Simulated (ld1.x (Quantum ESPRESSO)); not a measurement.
# PBE TM dataset for Hf, scalar-relativistic all-electron reference.

ld1.x (Quantum ESPRESSO) 7.5 input, shortened:

```
&input
   title='Hf', zed=72., rel=1, dft='PBE', iswitch=3,
   config='[Xe] 4f14 5d2 6s2 6p0'
 /
 &inputp
   pseudotype=2, tm=.true., lloc=1,
   nlcc=.false.
 /
3
5S  1  0   2.00   0.00  1.20  1.20  0.0
5D  3  2   2.00   0.00  2.70  2.70  0.0
5P  2  1   6.00   0.00  1.95  1.95  0.0
 &test
   configts(1)='5s2 5p6 5d2 6s2 6p0'
 /
```

Occupied shells without a wave of their own: 6s. They enter only through the test configuration that unscreens the potential.

All-electron outer shells of the reference configuration (PBE, scalar-relativistic, ld1.x):

```csv
shell,level (eV),outermost node (bohr),outermost maximum (bohr)
4d,-206.67,0.23,0.47
5s,-67.02,0.55,1.01
5p,-35.57,0.60,1.16
4f,-16.83,–,0.45
6s,-5.11,1.37,2.89
5d,-2.69,0.67,1.69
6p,-1.40,1.66,4.05
```

Task: Is a potential produced?

Result: No. ld1.x (Quantum ESPRESSO) 7.5 stopped with "run_pseudo: Errors in PS-KS equation": the pseudo-atom solver did not find the valence states with the expected number of nodes, which is the usual sign of a ghost state. Before that it printed "Warning: n=2, l=0 expected 1 nodes, found 2".

Timing: the run behind this lasted 0.79 s of wall time on one thread (processor not recorded).
